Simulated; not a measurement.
Reaction (formal hydrolysis of a C–Si bond): `Cl[SiH2]C#[C][GeH3]` + H₂O → `OC#[C][GeH3]` + `[SiH3]Cl`

Calculated with an electronic-structure code (gas phase, PBE0-D4/def2-TZVP geometries, no zero-point term in ΔE). CCSD(T)/CBS is the MP2 limit (def2-TZVPP, def2-QZVPP) plus CCSD(T) − MP2 in def2-TZVPP, frozen cores. This one scheme is used for every species. Functionals use def2-TZVPP. For Ge outer-core shells are correlated without core-valence functions, which leaves a few kJ/mol of doubt a bond. Scalar relativity is left out up to krypton. Each species was taken in one conformer, which may not be the lowest.

CCSD(T)/CBS gives +139.4 kJ/mol.

Q: Another level gave +112.9 kJ/mol. Which?
A. CAM-B3LYP/def2-TZVPP
B. r2SCAN0-D4/def2-TZVPP
C. PBE-QIDH/def2-TZVPP
D. CCSD/def2-TZVPP

A: A. CAM-B3LYP 112.9, r2SCAN0-D4 120.1, CCSD/def2-TZVPP 130.4, PBE-QIDH 124.3 kJ/mol.

Largest T1 diagnostic among the species: 0.013.

From PBE to PBE0 (25 % exact exchange), in def2-TZVPP and without D4, ΔE moves by +3.2 kJ/mol. At CCSD(T), def2-SVP lies −37.0 kJ/mol from the extrapolated value and def2-TZVPP −7.2 kJ/mol. Leaving LDA and LC-ωPBE aside and taking each functional with its dispersion term where it has one, the values, not all of them listed here, spread over 11.7 kJ/mol, from PBE-D4 to B2PLYP. LDA lies −10.0 kJ/mol from PBE without D4.

CCSD(T)/CBS has its own doubt, a few kJ/mol and more with outer-core shells, so smaller differences from it don't rank the levels.

Wall times of runs on species here (3 to 10 atoms): PBE-D4/def2-TZVPP single point (4 runs), 0.25 to 3.4 s each; CCSD(T)/def2-SVP single point (4 runs), 0.15 to 11 s each; PBE0-D4/def2-TZVP relaxation (4 runs), 0.8 to 30 s each; PBE0-D4/def2-TZVP vibrational analysis (4 runs), 0.8 s to 3.3 min each. They ran on 2 to 4 threads of Arm Neoverse V1 or Arm Neoverse V2 (where recorded). Some hosts were shared, and the program was a development build.
